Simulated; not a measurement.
`[CH3][GeH2][Se]C` + `CC=[Se]` → `[CH3][GeH2][CH]=[Se]` + dimethyl selenide  (redistribution)

Computed with an electronic-structure code on PBE0-D4/def2-TZVP structures; ΔE is electronic, products minus reactants. CCSD(T)/CBS adds triple-zeta CCSD(T) − MP2 to the extrapolated MP2 energy (def2 sets, frozen cores). DFT in def2-TZVPP. B3LYP here is the variant with VWN-RPA as its local correlation; programs differ in this. For Ge, Se outer-core shells are correlated without core-valence functions, which leaves a few kJ/mol of doubt a bond. Scalar relativity is left out up to krypton. Each species was taken in one conformer, which may not be the lowest.

```tsv
level	ΔE (kJ/mol)
PBE-D4	93.0
r2SCAN-D4	95.4
B3LYP	93.0
HF/def2-TZVPP	98.2
```

(1) What does CCSD(T)/CBS give? (Estimate.)

Largest T1 diagnostic among the species: 0.016.

Results:

(1) Computed: +86.2 kJ/mol. The listed levels differ from it by 6.8, 9.2, 6.8, 12.0 kJ/mol.

In def2-TZVPP, CCSD(T) changes the Hartree–Fock value by −15.7 kJ/mol (the triples alone add −1.5 kJ/mol) and MP2 changes it by −14.4 kJ/mol.

CCSD(T)/CBS has its own doubt, a few kJ/mol and more with outer-core shells, so smaller differences from it don't rank the levels.

Wall-clock times of runs on species here (7 to 12 atoms): PBE-D4/def2-TZVPP single point (4 runs), 1.4 to 5.5 s each on 2 to 4 threads; PBE0-D4/def2-TZVP vibrational analysis (3 runs), 72 s to 7.1 min each on 2 threads. They ran on AMD EPYC or Arm Neoverse V1 (where recorded). Some hosts were shared with other jobs. The program was a development build.
